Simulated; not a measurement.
Z-matrix (Å, degrees):
```
C
C 1 1.489
H 1 1.090 2 112.2
H 1 1.088 2 109.4 3 -123.0
H 1 1.096 2 107.8 3 119.8
N 2 1.330 1 118.7 3 -29.2
O 2 1.268 1 122.1 3 159.8
H 6 1.004 2 121.4 1 11.5
H 6 1.007 2 118.7 1 -178.6
Si 7 1.903 2 108.4 1 -76.6
F 10 1.648 7 96.5 2 83.5
H 10 1.560 7 87.9 2 -12.6
```

Total charge 0; spin multiplicity 1. The bonds changed during the relaxation, so this is another structure than the one it started from.

**Question.** List the PBE/def2-TZVPP orbital energies in eV. (Estimate.)

**Answer.** The program gave: Occupied: -1779.62, -658.60, -510.89, -382.28, -272.73, -269.54, -137.10, -93.93, -93.85, -93.74, -28.19, -27.24, -23.88, -19.12, -15.90, -14.54, -13.35, -12.63, -11.58, -11.00, -10.44, -10.01, -9.30, -9.05, -8.39, -7.59, -7.36, -4.42. Lowest empty: -1.87, -0.56, 0.07, 0.28, 0.94, 1.29, 2.19, 2.43.
